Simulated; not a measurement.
Results of a calculation; reference values are marked as such.
Species: Lv. Configuration: [Rn] 5f14 6d10 7s2 7p3.5 7d0.5 (fractional occupations, a model configuration).

Level of theory: Dirac Kohn-Sham, exchange-only B88, spin-unpolarised, spherical densities, point nucleus; open shells are shared between the two j in proportion to 2j + 1 (a radial shooting solver on a logarithmic mesh with Libxc functionals).

Energy parts (eV):
part                   energy
total             -1428898.92
kinetic            2220758.74
electron-nucleus  -4128410.07
Hartree             499388.09
exchange            -20635.67

Orbitals (lengths in bohr, moments of r in powers of bohr; <r^-3> diverges for s and p1/2; r(max) is where P^2 peaks; r(90%) holds 90 % of the orbital's charge):
[
 {"orbital": "1s1/2", "occ.": "2", "eigenvalue (eV)": "-213601.6", "r(90%)": "0.0174", "r(max)": "0.004630", "<r>": "0.009004", "<r^-3>": "-"},
 {"orbital": "2s1/2", "occ.": "2", "eigenvalue (eV)": "-44247.94", "r(90%)": "0.0604", "r(max)": "0.03182", "<r>": "0.03702", "<r^-3>": "-"},
 {"orbital": "2p1/2", "occ.": "2", "eigenvalue (eV)": "-42845.00", "r(90%)": "0.0507", "r(max)": "0.02022", "<r>": "0.02852", "<r^-3>": "-"},
 {"orbital": "2p3/2", "occ.": "4", "eigenvalue (eV)": "-29391.65", "r(90%)": "0.0699", "r(max)": "0.03315", "<r>": "0.04282", "<r^-3>": "85060"},
 {"orbital": "3s1/2", "occ.": "2", "eigenvalue (eV)": "-11948.98", "r(90%)": "0.148", "r(max)": "0.09267", "<r>": "0.09916", "<r^-3>": "-"},
 {"orbital": "3p1/2", "occ.": "2", "eigenvalue (eV)": "-11342.64", "r(90%)": "0.141", "r(max)": "0.08424", "<r>": "0.09169", "<r^-3>": "-"},
 {"orbital": "3p3/2", "occ.": "4", "eigenvalue (eV)": "-8063.876", "r(90%)": "0.176", "r(max)": "0.1092", "<r>": "0.1172", "<r^-3>": "23540"},
 {"orbital": "3d3/2", "occ.": "4", "eigenvalue (eV)": "-7254.780", "r(90%)": "0.155", "r(max)": "0.08222", "<r>": "0.09966", "<r^-3>": "4276"},
 {"orbital": "3d5/2", "occ.": "6", "eigenvalue (eV)": "-6728.779", "r(90%)": "0.164", "r(max)": "0.08810", "<r>": "0.1064", "<r^-3>": "2749"},
 {"orbital": "4s1/2", "occ.": "2", "eigenvalue (eV)": "-3481.994", "r(90%)": "0.306", "r(max)": "0.2060", "<r>": "0.2132", "<r^-3>": "-"},
 {"orbital": "4p1/2", "occ.": "2", "eigenvalue (eV)": "-3198.162", "r(90%)": "0.305", "r(max)": "0.2008", "<r>": "0.2092", "<r^-3>": "-"},
 {"orbital": "4p3/2", "occ.": "4", "eigenvalue (eV)": "-2252.506", "r(90%)": "0.368", "r(max)": "0.2461", "<r>": "0.2553", "<r^-3>": "7021"},
 {"orbital": "4d3/2", "occ.": "4", "eigenvalue (eV)": "-1855.647", "r(90%)": "0.364", "r(max)": "0.2321", "<r>": "0.2463", "<r^-3>": "1256"},
 {"orbital": "4d5/2", "occ.": "6", "eigenvalue (eV)": "-1711.325", "r(90%)": "0.380", "r(max)": "0.2432", "<r>": "0.2580", "<r^-3>": "776.2"},
 {"orbital": "4f5/2", "occ.": "6", "eigenvalue (eV)": "-1191.991", "r(90%)": "0.360", "r(max)": "0.1977", "<r>": "0.2369", "<r^-3>": "213.7"},
 {"orbital": "4f7/2", "occ.": "8", "eigenvalue (eV)": "-1149.032", "r(90%)": "0.367", "r(max)": "0.2024", "<r>": "0.2424", "<r^-3>": "191.9"},
 {"orbital": "5s1/2", "occ.": "2", "eigenvalue (eV)": "-943.7980", "r(90%)": "0.591", "r(max)": "0.4089", "<r>": "0.4196", "<r^-3>": "-"},
 {"orbital": "5p1/2", "occ.": "2", "eigenvalue (eV)": "-817.9738", "r(90%)": "0.605", "r(max)": "0.4128", "<r>": "0.4263", "<r^-3>": "-"},
 {"orbital": "5p3/2", "occ.": "4", "eigenvalue (eV)": "-539.9306", "r(90%)": "0.728", "r(max)": "0.4964", "<r>": "0.5148", "<r^-3>": "2059"},
 {"orbital": "5d3/2", "occ.": "4", "eigenvalue (eV)": "-369.9040", "r(90%)": "0.776", "r(max)": "0.5099", "<r>": "0.5399", "<r^-3>": "337.3"},
 {"orbital": "5d5/2", "occ.": "6", "eigenvalue (eV)": "-332.1507", "r(90%)": "0.812", "r(max)": "0.5324", "<r>": "0.5649", "<r^-3>": "203.9"},
 {"orbital": "6s1/2", "occ.": "2", "eigenvalue (eV)": "-193.1459", "r(90%)": "1.18", "r(max)": "0.7977", "<r>": "0.8386", "<r^-3>": "-"},
 {"orbital": "6p1/2", "occ.": "2", "eigenvalue (eV)": "-146.2510", "r(90%)": "1.26", "r(max)": "0.8343", "<r>": "0.8890", "<r^-3>": "-"},
 {"orbital": "5f5/2", "occ.": "6", "eigenvalue (eV)": "-129.1995", "r(90%)": "0.948", "r(max)": "0.5622", "<r>": "0.6352", "<r^-3>": "43.71"},
 {"orbital": "5f7/2", "occ.": "8", "eigenvalue (eV)": "-120.6872", "r(90%)": "0.971", "r(max)": "0.5740", "<r>": "0.6500", "<r^-3>": "38.62"},
 {"orbital": "6p3/2", "occ.": "4", "eigenvalue (eV)": "-82.7813", "r(90%)": "1.57", "r(max)": "1.024", "<r>": "1.109", "<r^-3>": "441.6"},
 {"orbital": "6d3/2", "occ.": "4", "eigenvalue (eV)": "-30.4845", "r(90%)": "2.00", "r(max)": "1.183", "<r>": "1.362", "<r^-3>": "51.46"},
 {"orbital": "6d5/2", "occ.": "6", "eigenvalue (eV)": "-24.9288", "r(90%)": "2.14", "r(max)": "1.251", "<r>": "1.455", "<r^-3>": "29.29"},
 {"orbital": "7s1/2", "occ.": "2", "eigenvalue (eV)": "-23.0316", "r(90%)": "2.79", "r(max)": "1.733", "<r>": "1.948", "<r^-3>": "-"},
 {"orbital": "7p1/2", "occ.": "1.16667", "eigenvalue (eV)": "-12.0077", "r(90%)": "3.40", "r(max)": "1.974", "<r>": "2.318", "<r^-3>": "-"},
 {"orbital": "7p3/2", "occ.": "2.33333", "eigenvalue (eV)": "-5.2883", "r(90%)": "4.89", "r(max)": "2.685", "<r>": "3.269", "<r^-3>": "38.36"},
 {"orbital": "7d3/2", "occ.": "0.2", "eigenvalue (eV)": "-0.2625", "r(90%)": "22.6", "r(max)": "11.65", "<r>": "13.85", "<r^-3>": "0.1586"},
 {"orbital": "7d5/2", "occ.": "0.3", "eigenvalue (eV)": "-0.2468", "r(90%)": "23.7", "r(max)": "12.43", "<r>": "14.71", "<r^-3>": "0.07776"}
]

The highest occupied level is 7d5/2 at -0.247 eV. The density falls to 0.001 e/bohr^3 at r = 4.82 bohr.

The calculation behind this needed 0.3 s of wall time on one thread (processor not recorded).
